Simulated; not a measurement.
The numbers below are computed, except where a source is named.
Po IV, configuration [Xe] 4f14 5d9 6s2 6p1 6d1 (not the ground configuration). Code: a radial shooting solver on a logarithmic mesh with Libxc functionals. Model: scalar-relativistic Kohn-Sham, SCAN, spin-polarised, spherical densities, finite nucleus; open shells are filled with parallel spins first (spin-orbit coupling, left out, can overturn this in heavy ions); meta-GGA in the generalised Kohn-Sham scheme; Fermi nuclear charge, rms radius 5.5628 fm.

Radial electron density D(r) = 4 pi r^2 rho(r):

r (bohr)  D(r) (e/bohr)   spin D(r)
0.001809          30.99   -0.000230
0.002471          45.33   -0.000313
0.003403          64.13   -0.000379
0.004649          84.97   -0.000342
0.006351          104.5  -0.0000195
0.008746          116.8    0.000990
0.01195           116.6     0.00324
0.01632           107.7     0.00751
0.02248           106.2      0.0145
0.03071           127.6      0.0243
0.04195           156.5      0.0406
0.05777           152.9      0.0785
0.07893           127.3       0.147
0.1087            139.4       0.179
0.1485            146.8      0.0572
0.2029            98.95      0.0274
0.2794            93.21       0.346
0.3817            97.99       0.247
0.5214            52.91      0.0245
0.7181            29.95       0.836
0.981             22.26        1.27
1.34              10.66       0.862
1.846             4.220       0.915
2.521             1.674       0.912
3.472            0.5411       0.473
4.744            0.1198       0.118
6.48           0.009996     0.00999
8.924         0.0001584    0.000158

D(r) has 4 maxima, at r = 0.0102, 0.0481, 0.134, 0.339 bohr, and minima at 0.0199, 0.0855, 0.242 bohr, inside which lie 1.87, 10.97, 30.13 electrons.

Run time: the run behind this took 0.29 s of wall time on one thread of Arm Neoverse V2. The host was shared, so the time is rough.
